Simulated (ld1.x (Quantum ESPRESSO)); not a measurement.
**Building the ultrasoft potential for tantalum (Ta) (PBE, scalar-relativistic).**

ld1.x (Quantum ESPRESSO) 7.5 input, shortened:

```
&input
   title='Ta', zed=73., rel=1, dft='PBE', iswitch=3,
   config='[Xe] 4f14 5d3 6s2 6p0'
 /
 &inputp
   pseudotype=3, tm=.true., lloc=-1, rcloc=1.50,
   nlcc=.true., new_core_ps=.true.
 /
8
5S  1  0   2.00   0.00  1.75  2.05  0.0
6S  2  0   2.00   0.00  1.75  2.05  0.0
5P  2  1   6.00   0.00  1.70  2.20  0.0
6P  3  1   0.00   0.00  1.70  2.20  0.0
5D  3  2   3.00   0.00  1.65  2.25  0.0
5D  3  2   0.00   0.45  1.65  2.25  0.0
4F  4  3  14.00   0.00  0.95  1.15  0.0
4F  4  3   0.00  -0.35  0.95  1.15  0.0
 &test
   configts(1)='4f14 5s2 5p6 5d3 6s2 6p0'
 /
```

Does the generator finish with these settings?

Yes, a potential is produced.

Is the overlap operator S = 1 + Σ q|β⟩⟨β| positive definite (Bessel basis up to 400 Ry)?

No: its lowest eigenvalue is -0.207, in the p channel, so the generalised eigenproblem breaks down once the basis is large enough.

Tests: 4f14 5s2 5p6 5d3 6s1 6p0; 4f14 5s2 5p6 5d3 6s0 6p0; 4f14 5s2 5p6 5d2 6s0 6p0; 4f14 5s2 5p6 5d3 6s0 6p2; 4f14 5s2 5p6 5d2 6s2 6p1; 4f14 5s2 5p5 5d3 6s2 6p0; 4f13 5s2 5p6 5d3 6s2 6p0. Which has the largest error in its energy relative to the reference configuration, and how large is it?

4f14 5s2 5p6 5d3 6s0 6p0, with +3533 meV (all-electron minus pseudo) on +23.44 eV.

A Bessel basis up to 400 Ry misses an occupied level by 0.15 Ry, so cutoffs and ghosts were not judged. Its overlap operator is not positive definite in a basis up to 400 Ry (lowest eigenvalue s -0.07, p -0.21), so the file is unfit for use: the generalised eigenproblem breaks down once the basis is large enough, and its test numbers describe a broken file. The potential misses its own reference levels by up to 2.1 eV, so it is not fit for use.

Run time: the calculation behind this took 3 s of wall time on one thread (processor not recorded).
